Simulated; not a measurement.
Reaction (redistribution): `[SiH3][SiH]1BO1` + `C=C([SeH])CO` → `C=C([SiH3])[SeH]` + `OC[SiH]1BO1`

Isolated molecules relaxed with PBE0-D4/def2-TZVP; ΔE leaves out vibrations. CCSD(T)/CBS is the MP2 limit (def2-TZVPP, def2-QZVPP) plus CCSD(T) − MP2 in def2-TZVPP, frozen cores. Functionals use def2-TZVPP. B3LYP here is the variant with VWN-RPA as its local correlation; programs differ in this. For Se outer-core shells are correlated without core-valence functions, which leaves a few kJ/mol of doubt a bond. Scalar relativity is left out up to krypton. Each species was taken in one conformer, which may not be the lowest.

```tsv
level	ΔE (kcal/mol)	difference from CCSD(T)/CBS
PBE-D4	-0.2	1.4
r2SCAN-D4	-1.2	0.4
PBE	0.1	1.7
r2SCAN	-1.1	0.5
PBE0	0.5	2.1
B3LYP	-1.6	0.0
MP2/def2-TZVPP	-2.4	-0.8
SCS-MP2/def2-TZVPP	-2.5	-0.9
CCSD/def2-TZVPP	-1.1	0.5
CCSD(T)/def2-TZVPP	-1.1	0.5
HF/def2-QZVPP	-1.5	0.1
MP2/def2-QZVPP	-2.8	-1.2
SCS-MP2/def2-QZVPP	-2.8	-1.2
HF/CBS(def2)	-1.5	0.1
MP2/CBS(def2)	-2.9	-1.3
CCSD/CBS(def2)	-1.5	0.1
CCSD(T)/CBS	-1.6	0
```

Largest T1 diagnostic among the species: 0.017.

CCSD(T)/CBS has its own doubt, a few kJ/mol and more with outer-core shells, so smaller differences from it don't rank the levels.

Wall times of runs on species here (9 to 11 atoms): PBE-D4/def2-TZVPP single point (4 runs), 2.3 to 3.7 s each; PBE0-D4/def2-TZVP vibrational analysis (2 runs), 1.8 to 3.4 min each. They ran on 2 to 4 threads of Arm Neoverse V1 or Arm Neoverse V2. The hosts were shared, so the times are rough. The program was a development build.
